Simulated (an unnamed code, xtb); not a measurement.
System: CH₃Se₂, net charge 0, doublet state. It need not be the lowest isomer of its formula. SMILES: C[Se][Se]

Atoms: Se1, Se2, C3, H4, H5, H6. Bonds: Se1-Se2, Se2-C3, C3-H4, C3-H5, C3-H6.

Optimised bond lengths (Å) and angles (degrees) at several levels: GFN-FF with xtb; GFN1-xTB with xtb; B3LYP-D3(BJ)/def2-TZVP with the unnamed code.

| coordinate | GFN-FF | GFN1-xTB | B3LYP-D3(BJ)/def2-TZVP |
|---|---|---|---|
| Se1-Se2 | 2.300 | 2.208 | 2.254 |
| Se2-C3 | 1.905 | 1.959 | 1.972 |
| C3-H4 | 1.087 | 1.085 | 1.089 |
| C3-H5 | 1.087 | 1.085 | 1.086 |
| Se1-Se2-C3 | 99.2 | 104.0 | 102.8 |
| Se2-C3-H4 | 110.0 | 107.1 | 107.1 |
